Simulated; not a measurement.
Ionisation ladder of tantalum, from Ta XLV to Ta LXVI. Each ion is in the ground configuration listed by NIST, and IE = E(next ion) - E(this ion). Calculated with a radial shooting solver on a logarithmic mesh with Libxc functionals: Dirac Kohn-Sham, PBE, spin-unpolarised, spherical densities, finite nucleus; open shells fill j = l - 1/2 first; Fermi nuclear charge, rms radius 5.3507 fm.

\begin{tabular}{lrrrrrrr}
species & configuration & IE, Delta-SCF (eV) & -e(HOMO) (eV) & HOMO & IE, NIST (eV) & kind & error (eV) \\ \hline
Ta XLV & [Ar] 3d10 4s1 & 2324.9 & 2296.2 & 4s1/2 & 2315 & semi-emp. & +10.2 \\
Ta XLVI & [Ar] 3d10 & 3895.4 & 3832.8 & 3d5/2 & 3899 & exp. & -3.3 \\
Ta XLVII & [Ar] 3d9 & 4021.5 & 3958.2 & 3d5/2 & 4014 & theory & +7.5 \\
Ta XLVIII & [Ar] 3d8 & 4149.2 & 4085.1 & 3d5/2 & 4143 & theory & +6.2 \\
Ta XLIX & [Ar] 3d7 & 4278.2 & 4213.5 & 3d5/2 & 4278 & theory & +0.2 \\
Ta L & [Ar] 3d6 & 4408.7 & 4343.2 & 3d5/2 & 4410 & theory & -1.3 \\
Ta LI & [Ar] 3d5 & 4540.6 & 4474.4 & 3d5/2 & 4537 & theory & +3.6 \\
Ta LII & [Ar] 3d4 & 4746.8 & 4678.6 & 3d3/2 & 4745 & theory & +1.8 \\
Ta LIII & [Ar] 3d3 & 4884.2 & 4815.3 & 3d3/2 & 4877 & theory & +7.2 \\
Ta LIV & [Ar] 3d2 & 5022.9 & 4953.3 & 3d3/2 & 5024 & theory & -1.1 \\
Ta LV & [Ar] 3d1 & 5163.0 & 5092.7 & 3d3/2 & 5159 & theory & +4.0 \\
Ta LVI & [Ar] & 5546.7 & 5486.1 & 3p3/2 & 5537 & theory & +9.7 \\
Ta LVII & [Ne] 3s2 3p5 & 5668.3 & 5607.4 & 3p3/2 & 5655 & theory & +13.3 \\
Ta LVIII & [Ne] 3s2 3p4 & 5790.2 & 5729.2 & 3p3/2 & 5785 & theory & +5.2 \\
Ta LIX & [Ne] 3s2 3p3 & 5912.5 & 5851.3 & 3p3/2 & 5907 & theory & +5.5 \\
Ta LX & [Ne] 3s2 3p2 & 6384.6 & 6319.3 & 3p1/2 & 6364 & theory & +20.6 \\
Ta LXI & [Ne] 3s2 3p1 & 6515.1 & 6449.9 & 3p1/2 & 6502 & theory & +13.1 \\
Ta LXII & [Ne] 3s2 & 6794.7 & 6734.5 & 3s1/2 & 6769 & theory & +25.7 \\
Ta LXIII & [Ne] 3s1 & 6915.3 & 6854.8 & 3s1/2 & 6900 & theory & +15.3 \\
Ta LXIV & [Ne] & 15167.8 & 15003.3 & 2p3/2 & 15137 & theory & +30.8 \\
Ta LXV & [He] 2s2 2p5 & 15498.0 & 15332.6 & 2p3/2 & 15461 & theory & +37.0 \\
Ta LXVI & [He] 2s2 2p4 & 15829.9 & 15663.7 & 2p3/2 & 15820 & theory & +9.9 \\
\end{tabular}

Reference values: NIST Atomic Spectra Database (exp. = measured, semi-emp. = semi-empirical, theory = theoretical value adopted there). Errors are taken from the NIST values before rounding. The ionisation energy per charge of the ion left behind rises most, in proportion, at Ta LXIV ([Ne]), from 109.77 to 237.00 eV. Spin polarisation and multiplet splitting are left out, so open shells lie too high by an amount that depends on their filling.

Beside tabulated values, note that spin-unpolarised runs miss the spin-polarisation part of the exchange energy of open shells.

Run times: 23 timed runs behind this took 0.05 to 0.13 s of wall time each (median 0.07 s), on one thread (processor not recorded).
